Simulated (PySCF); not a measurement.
## Zero-point energy and free energy from harmonic frequencies

System: CH$_{4}$NO (SMILES NC=[OH+]), charge +1, singlet, at the geometry optimised at the base level. Level: B3LYP/3-21G, frequencies run with PySCF. Sums are taken with unrounded values, so a last digit can differ.

Electronic energy -169.279911 Eh; harmonic frequencies (cm⁻¹, unscaled): 557, 614, 695, 890, 1082, 1108, 1114, 1415, 1423, 1643, 1741, 3235, 3431, 3447, 3527. At 298.15 K and 1 atm the ideal-gas enthalpy is -169.216478 Eh and the entropy 60.59 cal/(mol K).

Question: Work out the zero-point energy, the thermal part of the enthalpy and the Gibbs energy.

Answer: The frequencies add up to 25922 cm⁻¹; half of that over 219474.6 cm⁻¹/Eh is 0.05905 Eh = 37.06 kcal/mol (the program: 37.06). H - E - ZPE = 2.75 kcal/mol comes from translation, rotation, pV and thermally filled vibrations (RT = 0.592 kcal/mol). TS = 298.15 × 60.59/1000 = 18.06 kcal/mol = 0.02879 Eh, so G = H - TS = -169.24526 Eh.
